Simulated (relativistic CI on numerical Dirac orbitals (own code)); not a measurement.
Calculated at this level of theory: Dirac-Coulomb-Breit CI, orbitals from a KLI potential per configuration, model QED (radiative potential, 1s self-energy scaled to tabulated hydrogen-like ionisation energies), unscaled Slater integrals (own radial code, finite nucleus).

The strongest absorption lines from the ground level of an ion, among the configurations computed and to levels below about 4360 eV (vacuum wavelength in nm, gf): 0.29597 (4), 0.29686 (5.4), 0.29689 (5.9), 0.29809 (0.99), 0.29825 (1.7), 0.32872 (0.95), 0.36236 (0.52), 1.5906 (0.69).

(1) Which ion is it?
A. Cm LXX
B. Cm LXXII
C. Hs LXXXII
D. Cm LXVIII

Answers

(1) A. Cm LXX has 27 electrons and the ground level 3s2.3p6.3d9 2D_5/2; the strongest line goes to 3s2.3p6.3d8.4f 2D°_5/2. The pattern of lines fixes the number of electrons, and along that sequence the line energies rise steadily with the charge (about as its square where n changes within one kind of shell, about linearly where n is kept but much faster in heavy ions where fine structure, which grows about as Z⁴, sets the gap, and irregularly where shells cross), which fixes Z. Configurations outside the model, such as inner-shell arrays, can give stronger lines. At this charge energies of transitions that change n are usually good to better than 1 %, and those within a shell (Δn = 0) to a few per cent.

LS names give the leading component of a level, which can be under half, so a name can repeat, a term be missing and a line seem to break the LS rules.

Time and hardware: the calculation behind this took 0.99 s of wall time on one thread (processor not recorded).
